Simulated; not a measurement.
The mendelevium ion Md89+, configuration [He] 2s2 2p5 3s2 3d1 (not the ground configuration).

All-electron calculation, scalar-relativistic Kohn-Sham, exchange-only PBE, spin-polarised, spherical densities, point nucleus; open shells are filled with parallel spins first (spin-orbit coupling, left out, can overturn this in heavy ions). Program: a radial shooting solver on a logarithmic mesh with Libxc functionals.

Energy parts (eV):
| part | energy |
|---|---|
| total | -626739.41 |
| kinetic | 839452.82 |
| electron-nucleus | -1496459.96 |
| Hartree | 36071.82 |
| exchange | -5804.10 |

Orbitals (lengths in bohr, moments of r in powers of bohr; <r^-3> diverges for s and p1/2; r(90%) holds 90 % of the orbital's charge):
\begin{tabular}{lrrrrrr}
orbital & occ. & eigenvalue (eV) & <r> & <r^2> & r(90%) & <r^-3> \\ \hline
1s up & 1 & -156653.5 & 0.01175 & 0.0001971 & 0.0220 & - \\
1s down & 1 & -156632.5 & 0.01175 & 0.0001970 & 0.0220 & - \\
2s up & 1 & -37788.95 & 0.04873 & 0.002835 & 0.0764 & - \\
2s down & 1 & -37744.37 & 0.04873 & 0.002836 & 0.0764 & - \\
2p up & 3 & -32053.09 & 0.04660 & 0.002660 & 0.0762 & 74350 \\
2p down & 2 & -32005.72 & 0.04661 & 0.002661 & 0.0762 & 74340 \\
3s up & 1 & -15316.19 & 0.1191 & 0.01625 & 0.174 & - \\
3s down & 1 & -15288.32 & 0.1192 & 0.01628 & 0.174 & - \\
3p up & 0 & -13667.39 & 0.1225 & 0.01739 & 0.182 & 22420 \\
3p down & 0 & -13640.04 & 0.1226 & 0.01743 & 0.182 & 22370 \\
3d up & 1 & -12736.45 & 0.1094 & 0.01377 & 0.166 & 2368 \\
3d down & 0 & -12705.05 & 0.1095 & 0.01381 & 0.166 & 2360 \\
4s up & 0 & -8146.671 & 0.2233 & 0.05629 & 0.316 & - \\
4s down & 0 & -8135.399 & 0.2235 & 0.05638 & 0.316 & - \\
4d up & 0 & -7097.564 & 0.2224 & 0.05674 & 0.323 & 1010 \\
4d down & 0 & -7085.635 & 0.2227 & 0.05688 & 0.323 & 1007 \\
4f up & 0 & -6922.277 & 0.1951 & 0.04242 & 0.283 & 300.3 \\
4f down & 0 & -6909.178 & 0.1955 & 0.04256 & 0.283 & 298.6 \\
\end{tabular}

The highest occupied level is 3d up at -12736.5 eV. The configuration is held as typed, so some empty levels lie below it. Spin moment in Bohr magnetons: 2. Summed over all electrons, <r^2> = 0.06567 bohr^2, which gives a Langevin (diamagnetic) susceptibility term of -0.052 x 10^-6 cm^3/mol. The density falls to 0.001 e/bohr^3 at r = 0.38 bohr.

Cost: the calculation behind this needed 0.14 s of wall time on one thread (processor not recorded).
